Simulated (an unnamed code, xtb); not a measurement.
PBE against B3LYP (VWN5) for C4H9Si (SMILES C=C[Si](C)C), multiplicity 2. Each level is taken at its own relaxed geometries (xtb for GFN2-xTB; the unnamed code for the rest; where no basis is named, def2-TZVP; DFT functionals carry a dispersion term only where D3 is named).

The structure compared is the lowest at B3LYP (VWN5) among those that both levels reach and that pass the checks made (modes over 15 cm⁻¹, clear bonding, no singlet with degenerate open orbitals and, where defined, T1 under 0.022 for singlets or 0.03 for open shells and <S²> within 0.1 of the pure value). Its geometry at B3LYP (VWN5):

```xyz
14

C     -2.3509     0.4287     0.0151
C     -1.1464     0.9801     0.2202
Si     0.4242     0.0718     0.5918
C      1.9198     0.9261    -0.1784
C      0.3355    -1.7572     0.1422
H     -3.2412     1.0285    -0.1449
H     -2.4984    -0.6462    -0.0027
H     -1.0947     2.0686     0.2330
H      2.8523     0.4760     0.1678
H      1.8941     0.8498    -1.2706
H      1.9425     1.9858     0.0836
H     -0.4870    -2.2574     0.6566
H      1.2599    -2.2666     0.4217
H      0.1903    -1.8881    -0.9353
```
Charge 0, spin multiplicity 2.

```json
[
 {"quantity": "mean C–C bond (Å)", "GFN2-xTB": "1.339", "PBE": "1.350", "B3LYP (VWN5)": "1.341", "PBE − B3LYP (VWN5)": "+0.010"},
 {"quantity": "mean C–H bond (Å)", "GFN2-xTB": "1.084", "PBE": "1.099", "B3LYP (VWN5)": "1.091", "PBE − B3LYP (VWN5)": "+0.008"},
 {"quantity": "mean C–Si bond (Å)", "GFN2-xTB": "1.885", "PBE": "1.876", "B3LYP (VWN5)": "1.875", "PBE − B3LYP (VWN5)": "+0.001"},
 {"quantity": "highest mode (cm⁻¹)", "GFN2-xTB": "3110", "PBE": "3126", "B3LYP (VWN5)": "3188", "PBE − B3LYP (VWN5)": "-62"},
 {"quantity": "harmonic zero-point energy (kcal/mol)", "GFN2-xTB": "71.73", "PBE": "70.26", "B3LYP (VWN5)": "72.16", "PBE − B3LYP (VWN5)": "-1.89"}
]
```

The ab initio and DFT runs are unrestricted. Only some starts were tried; other isomers or loose complexes may lie lower. Modes are matched by rank, not by symmetry. 

B3LYP (VWN5) is itself an approximate functional, so these are differences between two approximations. Differences are taken before rounding.
Like structures have the same bonds, angles within 12° and torsions within 30°; open shells and d-metal species must also agree within 0.045 Å and 12 % in the top mode, and such a diatomic may not be both longer by over 0.015 Å and stiffer by over 3 % at one level, to screen out the grossest mismatches of electronic state.
GFN2-xTB: This xTB method has no spin polarisation; the multiplicity only sets the occupations.
Bonds are judged by distance (1.2 times the sum of covalent radii, 1.32 for bridging hydrogen, 1.5 where pieces are held stiffly; atoms across a flat four-ring of two O, N, S or halogen bridges, and doubly bridged s-block atoms, are not joined).
